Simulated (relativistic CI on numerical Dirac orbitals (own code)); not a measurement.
## One change at a time: Rn LXXVI

Base calculation: Dirac-Coulomb-Breit CI, separate exchange-only KLI orbitals for each configuration, model QED, unscaled Slater integrals.

Configuration list (outside the closed core [Ne]): 3s, 3p, 3d, 4s, 4p, 4d, 4f, 5s, 5p, 5d, 5f, 5g, 6s, 6p, 6d, 7s, 7p. Levels of other configurations are missing.

The lowest level and the first level of each name with at least 55 % of one term (blank where a level has no safe partner in the second run):

| Level | Base (eV) | Shift (eV) |
| --- | --- | --- |
| 3s ²S1/2 | 0.00 | 0.00 |
| 3p ²P°1/2 | 204.09 | +0.05 |
| 3p ²P°3/2 | 974.93 | +0.05 |
| 3d ²D3/2 | 1199.75 | -0.17 |
| 3d ²D5/2 | 1368.94 | -0.17 |
| 4s ²S1/2 | 4712.85 | +0.07 |
| 4p ²P°1/2 | 4796.65 | +0.12 |
| 4p ²P°3/2 | 5112.44 | +0.12 |
| 4d ²D3/2 | 5197.63 | +0.13 |
| 4d ²D5/2 | 5270.71 | +0.13 |
| 4f ²F°5/2 | 5313.97 | +0.46 |
| 4f ²F°7/2 | 5346.28 | +0.46 |
| 5s ²S1/2 | 6802.12 | +0.37 |
| 5p ²P°1/2 | 6843.98 | +0.39 |

At this charge energies of transitions that change n are usually good to better than 1 %, and those within a shell (Δn = 0) to a few per cent.

(1) One thing was changed in a second run, which moved the levels as shown. Which?
A. QED terms removed
B. Breit term removed
C. configuration mixing switched off
D. P86 correlation estimate

## Answers

(1) D. P86 correlation estimate. A correlation estimate moves all levels of a configuration together before mixing; mixed levels move by a weighted share.

Two timed runs behind this took 0.7 s of wall time each, on one thread (processor not recorded).
